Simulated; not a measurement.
Spin polarisation of the 5f11 shell in Es2+. Start: [Rn] 5f(up 5.5, down 5.5); electrons of 5f are moved from spin down to spin up, other shells keep equal spins. Method: scalar-relativistic Kohn-Sham, PBE, spin-polarised, spherical densities, point nucleus; computed with a radial shooting solver on a logarithmic mesh with Libxc functionals.

moment (Bohr magnetons)	E - E(0) (eV)	e(5f up) (eV)	e(5f down) (eV)	6p down minus up (eV)
0	0.000	-19.025	-19.025	0.000
0.75	-0.080	-19.233	-18.807	0.275
1.5	-0.319	-19.430	-18.579	0.550
2.25	-0.718	-19.618	-18.341	0.826
3	-1.278	-19.796	-18.092	1.103

At moment 3 the spin-polarisation energy is -1.278 eV and the 5f exchange splitting 1.704 eV, that is 0.568 eV per Bohr magneton; E = -I m^2/4 would give I = 0.568 eV.

Run times: 5 timed runs behind this took 0.42 to 0.46 s of wall time each (median 0.44 s), on one thread (processor not recorded).
